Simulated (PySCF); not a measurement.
iron atom (Fe), quintet (typed; the unrestricted solution is spin-contaminated). The SCF converged on the configuration 3d5 4s2 4p1, with the 4p electron's spin opposite to the 3d spins, and not on the 3d6 4s2 of the real atom's ground state.

The PySCF input:
```python
from pyscf import gto, scf, dft

mol = gto.Mole()
mol.atom = '''
    Fe    0.000000    0.000000    0.000000
'''
mol.basis = 'sto-3g'
mol.charge = 0
mol.spin = 4
mol.verbose = 4
mol.build()

mf = dft.UKS(mol)
mf.xc = 'camb3lyp'
mf.kernel()
mf.analyze()
```

Task: What is the computed number of basis functions (CAMB3LYP/STO-3G (PySCF))?

Result: 18

Task: Predict the total energy from CAMB3LYP/STO-3G.

Result: -1249.989806 Ha

Task: Estimate the HOMO energy that CAMB3LYP/STO-3G returns for this input.

Result: -3.24 eV

Task: Give the <S^2> at the level CAMB3LYP/STO-3G.

Result: 7.000

These values belong to the state on which the SCF converged, which isn't shown to be the lowest.
